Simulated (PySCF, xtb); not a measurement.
Ga(F)(OH)2(SH2) (FGaH4O2S), SMILES S.[F][Ga]([OH])[OH] (of its parts, which are bonded in the computed structure), neutral, multiplicity 1.

GFN2-xTB (xtb) at its own geometry gives an orbital gap of 5.52 eV and a dipole moment of 2.94 D.

Geometry optimised at B3LYP-D3(BJ)/def2-SVP. The structure was generated by enumeration; whether it is a known compound was not checked. The values are those of a single conformer.

Q: What does PBE/def2-TZVP (PySCF) give? (An estimate is asked for; the answer gives what the named calculation found.)

A: gap 5.43 eV (levels -6.87 and -1.45 eV), dipole 2.37 D.
